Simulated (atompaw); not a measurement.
Building the PAW (atompaw) potential for Bi (Z = 83) (PBE, scalar-relativistic).

```json
{"Element": "Bi (Z = 83)", "Generator": "atompaw 4.2.0.5", "Type": "PAW", "Functional": "PBE", "Relativity": "scalar-relativistic", "Frozen core": "[Kr] 4d10 4f14", "Valence charge": "23", "Reference configuration": "5s2 5p6 5d10 6s1.75 6p3.25", "Partial waves": "5s (bound): rc 1.10 bohr; 6s (bound): rc 1.45 bohr; 5p (bound): rc 1.15 bohr; 6p (bound): rc 1.40 bohr; 5d (bound): rc 0.45 bohr; 5d channel at -1.6 Ry: rc 0.45 bohr", "Local potential": "troulliermartins scheme with l = 3 at 0.5 Ry, radius 1.05 bohr", "Core correction": "smooth core density matched at 1.10 bohr", "Augmentation charge": "sinc compensation charge, radius 1.25 bohr; PAW radius 1.45 bohr; waves and projectors: custom polynom gramschmidtortho"}
```

All-electron outer shells of the reference configuration (PBE, scalar-relativistic, ld1.x):

```
shell  level (eV)  outermost node (bohr)  outermost maximum (bohr)
   4d     -430.51                   0.19                      0.38
   5s     -158.24                   0.44                      0.77
   4f     -153.04                      –                      0.34
   5p      -96.30                   0.48                      0.86
   5d      -27.50                   0.51                      1.03
   6s      -14.74                   0.98                      1.86
   6p       -4.74                   1.14                      2.44
```

Task: Is a potential produced?

Result: No. atompaw 4.2.0.5 stopped with "atompaw: The overlap operator has at least one negative eigenvalue!": the overlap operator built from these waves and projectors is not positive definite. The 5d radius of 0.45 bohr lies inside the outermost node of the all-electron wave at 0.51 bohr.

Cost: the atompaw run behind this lasted 17 s of wall time on one thread (processor not recorded).
